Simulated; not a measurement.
A set of 12 reactions (ligand exchange), with CCSD(T)/CBS values in kJ/mol:

```csv
reaction,ΔE
`C[N](C)[Al]([SH])[Br]` + HBr → `[SH][Al]([Br])[Br]` + `CNC`,-67.3
`[GeH3][SbH2]` + `O[SiH3]` → `[SiH3][O][SbH2]` + GeH₄,42.8
`FB(F)OP` + `N=C=O` → `O=C=NP` + `OB(F)F`,-17.2
`ClC[SiH2]Cl` + `CO[SiH2]S` → `CO[SiH2]S[SiH2]Cl` + `CCl`,-74.5
`C=C(I)[CH2][AlH2]` + `CB(N)F` → `CB(F)[NH][AlH2]` + `C=C(C)I`,-81.9
`[CH3][Ge][O][SiH3]` + `COB(O)O` → `COB(O)O[SiH3]` + `[CH3][Ge][OH]`,22.2
`BNCCN` + `OB[SiH3]` → `BOB[SiH3]` + `NCCN`,55.0
`CO[SiH2]CN` + `CCO` → `CCO[SiH2]OC` + CH₃NH₂,-122.2
`CB(O)/C=C/F` + `OCS` → `CB(O)SCO` + `C=CF`,-52.6
`B[SiH]1OP1` + `C[AsH][SiH3]` → `B[As](C)[SiH3]` + `O1[SiH2]P1`,-47.6
`BN(C)[SiH3]` + `OPS` → `OP([SiH3])S` + `BNC`,26.7
`C[SiH](F)[GeH3]` + CH₃OH → `CO[SiH](C)F` + GeH₄,-110.7
```

Program: an electronic-structure code. Geometries: PBE0-D4/def2-TZVP. ΔE: electronic, gas phase. CCSD(T)/CBS is the MP2 limit (def2-TZVPP, def2-QZVPP) plus CCSD(T) − MP2 in def2-TZVPP, frozen cores. This one scheme is used for every species. Functionals use def2-TZVPP. B3LYP here is the variant with VWN-RPA as its local correlation; programs differ in this. Elements past krypton have def2 core potentials. For As, Br, Ge, I, Sb outer-core shells are correlated without core-valence functions, which leaves a few kJ/mol of doubt a bond. Scalar relativity is left out up to krypton. One conformer a species, not always the lowest. Close contacts that the SMILES don't draw, and that count in the energies: Al···I 2.94 Å in `C=C(I)[CH2][AlH2]`; Al···F 2.01 Å in `CB(F)[NH][AlH2]`; H···B 1.36 Å in `B[As](C)[SiH3]`.

(1) Give the mean, mean absolute and largest difference (level minus CCSD(T)/CBS, kJ/mol) for: PBE-D4, PBE0-D4, B3LYP-D4, B2PLYP, r2SCAN, PBE0, MP2/def2-TZVPP, CCSD(T)/def2-TZVPP, HF/def2-QZVPP, MP2/def2-QZVPP, SCS-MP2/def2-QZVPP, HF/CBS(def2), MP2/CBS(def2), CCSD/CBS(def2). (Estimate.)

The largest T1 diagnostic in the set is 0.021, for `B[SiH]1OP1` (customary mark 0.02).

CCSD(T)/CBS is a level of theory with its own doubt, and the functionals carry their triple-zeta basis error, so these figures describe this set and don't rank the functionals.

Answers

(1) Computed: 
```tsv
level	mean	mean absolute	largest
PBE-D4	3.0	9.3	-21.8
PBE0-D4	1.7	7.2	-15.6
B3LYP-D4	1.5	3.9	18.6
B2PLYP	0.6	3.2	11.8
r2SCAN	-0.2	2.8	-9.9
PBE0	2.1	7.2	-15.0
MP2/def2-TZVPP	-1.0	4.5	-14.7
CCSD(T)/def2-TZVPP	1.2	2.0	5.9
HF/def2-QZVPP	-1.0	18.1	58.5
MP2/def2-QZVPP	-1.9	4.2	-16.8
SCS-MP2/def2-QZVPP	-1.4	3.6	-8.8
HF/CBS(def2)	-1.0	18.3	58.6
MP2/CBS(def2)	-2.2	4.4	-18.6
CCSD/CBS(def2)	0.2	2.5	7.0
```

Wall-clock times of runs on species here (2 to 16 atoms): PBE-D4/def2-TZVPP single point (47 runs), 0.55 to 10 s each on 2 to 4 threads, plus one NVIDIA H100 GPU for 5 of the runs; B3LYP-D4/def2-TZVPP single point (47 runs), 0.55 to 11 s each on 2 to 4 threads, plus one NVIDIA H100 GPU for 5 of the runs; CCSD(T)/def2-TZVPP single point (47 runs), 0.89 s to 11 min each on 2 to 4 threads, plus one NVIDIA H100 GPU for 9 of the runs; PBE0-D4/def2-TZVP vibrational analysis (38 runs), 3.5 s to 7.9 min each on 2 to 4 threads, plus one NVIDIA H100 GPU for 2 of the runs. They ran on various AMD EPYC, Arm Neoverse and Intel Xeon processors (where recorded). Some hosts and some GPUs were shared, so the times are rough. The program was a development build.
